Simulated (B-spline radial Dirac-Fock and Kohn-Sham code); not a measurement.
**X-ray scattering factor of Pt⁺**

System: platinum as Pt⁺ in the configuration 1s2 2s2 2p6 3s2 3p6 3d10 4s2 4p6 4d10 4f14 5s2 5p6 5d8 6s1 (an excited configuration).

Model: relativistic Hartree-Fock (Dirac-Fock) wave functions, averaged over the configuration. Program: a B-spline atomic structure program. f₀ is the Fourier transform of the spherical electron density, S the Waller-Hartree incoherent function, and s = sin θ/λ. The electron scattering factor follows from the Mott-Bethe formula f_e = 0.023934 Å⁻¹·(Z − f₀)/s².

```
s (Å⁻¹)      f₀       S  f_e (Å)
      0  77.000   0.000        –
   0.09  74.166   3.092   11.327
    0.1  73.566   3.648   10.611
   0.13  71.556   5.333    9.126
   0.15  70.089   6.433    8.415
   0.18  67.785   8.024    7.546
   0.22  64.650  10.054    6.601
   0.26  61.565  12.012    5.819
   0.32  57.184  14.848    4.865
   0.38  53.185  17.576    4.113
   0.46  48.461  21.042    3.341
   0.56  43.411  25.017    2.640
   0.67  38.701  28.794    2.095
   0.81  33.613  32.762    1.619
   0.97  28.737  36.558    1.253
   1.17  23.891  40.690    0.946
   1.41  19.764  45.045    0.701
   1.69  16.728  49.487    0.513
   2.04  14.365  54.091    0.366
   2.46  12.166  58.222    0.260
   2.96   9.775  61.677    0.186
   3.56   7.484  64.628    0.133
   4.29   5.796  67.248    0.094
```

f₀ starts at the number of electrons, 77, and has fallen to half at s ≈ 0.68 Å⁻¹. The sum of ⟨r²⟩ over the electrons is 51.71 bohr². For an ion f_e diverges as s goes to zero, because of the net charge.

Values without a named source are computed, but for edge energies of neutral atoms, which are taken from tables.
